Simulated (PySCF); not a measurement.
These compounds are isomers of formula C9H12.

A. propylbenzene
B. `InChI=1S/C9H12/c1-2-5(1)9-3-6-7(4-9)8(6)9/h5-8H,1-4H2/t6-,7+,8-,9+`
C. SMILES C=CCC1=CCC=CC1

Spectrum 1. $^{13}$C{$^{1}$H} NMR (computed): δ 148.2 (C), 134.8 (CH), 133.9 (CH), 131.3 (CH), 42.0 (CH2), 30.1 (CH2), 14.0 (CH3).

Spectrum 2. $^{13}$C{$^{1}$H} NMR (computed): δ 148.7 (CH), 140.3 (C), 131.8 (CH), 130.5 (CH), 126.7 (CH), 122.6 (CH2), 50.1 (CH2), 32.2 (CH2), 32.0 (CH2).

Spectrum 3. $^{13}$C{$^{1}$H} NMR (computed): δ 54.0 (C), 41.5 (CH2), 30.4 (CH), 16.8 (CH), 16.6 (CH), 2.9 (CH2).

Theory: geometry from GFN2-xTB, PBE0/pcSseg-1 with gauge-including orbitals, in PySCF (single conformer, no solvent, fast rotation and ring inversion assumed for equivalent nuclei, relativity neglected).

Chemical shifts δ = σref − σ; TMS for $^{13}$C, all at this level. Shifts are as computed. Against solution values, carbons near 30 ppm lie about +3 ppm off and those near 130 ppm about +5 ppm. Of 1211 compounds with measured shifts, 218 miss one by over three times the rms of a fit or turn the order of signals round; such compounds aren't used in these exercises.

Which spectrum belongs to which compound?

Results:

1–A, 2–C, 3–B.

- Spectrum 1 (A): 7 $^{13}$C signals; δC 134.8 is an aromatic CH; δC 133.9 is an aromatic CH.
- Spectrum 2 (C): 9 $^{13}$C signals; δC 148.7 is an alkene CH; δC 140.3 is a fully substituted alkene carbon.
- Spectrum 3 (B): 6 $^{13}$C signals; δC 54.0 is a quaternary sp3 carbon in a ring; δC 41.5 is an sp3 CH2 in a ring.

Cost: 3 timed runs behind this (PBE0/pcSseg-1 NMR shielding; inputs of 21 atoms) needed 37 to 41 s of wall time each, on one thread of Arm Neoverse V1 (where recorded). Some hosts were shared with other jobs.
